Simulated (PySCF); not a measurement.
(E)1-methoxy-3-methyl-1-butene, C6H12O.
Atom-mapped SMILES: `[CH3:1][O:2]/[CH:3]=[CH:4]/[CH:5]([CH3:6])[CH3:7]` (hydrogens: H8, H9, H10 on C1; H11 on C3; H12 on C4; H13 on C5; H14, H15, H16 on C6; H17, H18, H19 on C7)

Computed by this run: PBE0-D3(BJ)/def2-SVP geometry optimisation, gas phase (PySCF 2.14.0); density fitting, grid level 2; the optimiser is geomeTRIC in internal coordinates, started from a GFN2-xTB structure.

Step 0: E = -8448.3520 eV
```
atom  x, y, z in Å  |  force x, y, z in eV/Å
C1      2.7464   -0.1654   -0.4518   -0.333   0.505  -0.235
O2      1.9673    0.9001   -0.9368   -0.424  -0.193   0.166
C3      0.6270    0.8427   -0.7181    1.194   0.299  -0.331
C4     -0.0740   -0.0940   -0.0964   -0.607  -0.083   0.128
C5     -1.5632   -0.0238    0.0726    0.169  -0.515   0.262
C6     -1.9239   -0.0028    1.5594    0.063   0.201  -0.611
C7     -2.2295   -1.2144   -0.6201    0.167   0.612   0.129
H8      3.7756    0.0645   -0.7222    0.322  -0.003  -0.044
H9      2.4509   -1.1142   -0.9118   -0.075  -0.306  -0.098
H10     2.6655   -0.2530    0.6367   -0.017  -0.072   0.322
H11     0.1555    1.7193   -1.1425   -0.243   0.373  -0.173
H12     0.3973   -0.9687    0.3265    0.336  -0.439   0.199
H13    -1.9271    0.8996   -0.3898   -0.095   0.262  -0.132
H14    -3.0016    0.0678    1.6882   -0.478   0.000   0.138
H15    -1.5779   -0.9114    2.0478    0.140  -0.390   0.250
H16    -1.4600    0.8498    2.0498    0.172   0.318   0.267
H17    -1.8903   -2.1496   -0.1795    0.129  -0.434   0.170
H18    -3.3107   -1.1576   -0.5167   -0.491  -0.061   0.030
H19    -1.9828   -1.2234   -1.6792    0.073  -0.073  -0.436
```

Step 1: E = -8448.4053 eV
```
atom  x, y, z in Å  |  force x, y, z in eV/Å
C1      2.7388   -0.1559   -0.4560    0.089  -0.087   0.035
O2      1.9682    0.9049   -0.9387    0.051   0.009  -0.012
C3      0.6436    0.8529   -0.7249   -0.147   0.069  -0.018
C4     -0.0620   -0.0971   -0.0972    0.084  -0.084   0.034
C5     -1.5516   -0.0386    0.0787   -0.046   0.114  -0.056
C6     -1.9282    0.0040    1.5581   -0.002  -0.021   0.083
C7     -2.2342   -1.2102   -0.6238   -0.018  -0.080  -0.025
H8      3.7842    0.0553   -0.7194   -0.032   0.006   0.001
H9      2.4410   -1.1193   -0.9119   -0.007   0.049   0.014
H10     2.6581   -0.2540    0.6434   -0.015   0.016  -0.047
H11     0.1507    1.7364   -1.1484    0.035  -0.035   0.015
H12     0.4409   -0.9771    0.3230   -0.020   0.038  -0.018
H13    -1.9112    0.8970   -0.3915    0.022  -0.050   0.025
H14    -3.0206    0.0626    1.6946    0.022  -0.004  -0.012
H15    -1.5773   -0.9069    2.0745   -0.017   0.038  -0.009
H16    -1.4713    0.8696    2.0619   -0.005  -0.015  -0.013
H17    -1.8953   -2.1704   -0.1965   -0.018   0.030  -0.023
H18    -3.3299   -1.1651   -0.5106    0.025   0.005   0.004
H19    -1.9995   -1.2228   -1.6993    0.000   0.003   0.021
```

**Question.** Estimate the geometry and energy of step 2. (The exact step hangs on the optimiser's Hessian estimate; all steps are aligned on step 1, rigid shifts and turns removed.)

**Answer.** E = -8448.4058 eV, largest force 0.065 eV/Å
```
atom  x, y, z in Å  |  force x, y, z in eV/Å
C1      2.7434   -0.1525   -0.4592    0.005  -0.022   0.012
O2      1.9642    0.9048   -0.9378    0.013   0.045  -0.026
C3      0.6387    0.8472   -0.7205    0.044  -0.044   0.018
C4     -0.0571   -0.1089   -0.0908   -0.033   0.047  -0.022
C5     -1.5481   -0.0413    0.0799   -0.019  -0.029   0.020
C6     -1.9302    0.0060    1.5595   -0.006  -0.008   0.008
C7     -2.2358   -1.2103   -0.6257   -0.007  -0.011   0.003
H8      3.7856    0.0653   -0.7261   -0.005   0.005  -0.002
H9      2.4464   -1.1144   -0.9154   -0.001   0.001   0.000
H10     2.6639   -0.2506    0.6389   -0.001   0.000  -0.001
H11     0.1417    1.7279   -1.1414    0.012  -0.005   0.001
H12     0.4461   -0.9875    0.3284   -0.007   0.014  -0.008
H13    -1.8993    0.8946   -0.3919    0.006  -0.009   0.004
H14    -3.0223    0.0720    1.6897   -0.001   0.001  -0.002
H15    -1.5885   -0.9041    2.0806   -0.001   0.003  -0.002
H16    -1.4702    0.8698    2.0622    0.001   0.002  -0.005
H17    -1.9066   -2.1726   -0.1987   -0.001   0.004  -0.001
H18    -3.3308   -1.1565   -0.5162   -0.001   0.002   0.001
H19    -1.9969   -1.2236   -1.6996    0.002   0.005   0.001
```

The energy changes by -0.0004 eV. The first-order estimate −F·Δx gives -0.0019 eV and the mean of the old and new forces, exact on a quadratic surface, -0.0005 eV. The step makes an angle of 82° with the force vector and moves no atom by more than 0.014 Å.

What follows is the cost of the whole optimisation. The run took 56 s on Arm Neoverse V2, one thread, shared host, and the process peaked at 0.75 GiB of memory.
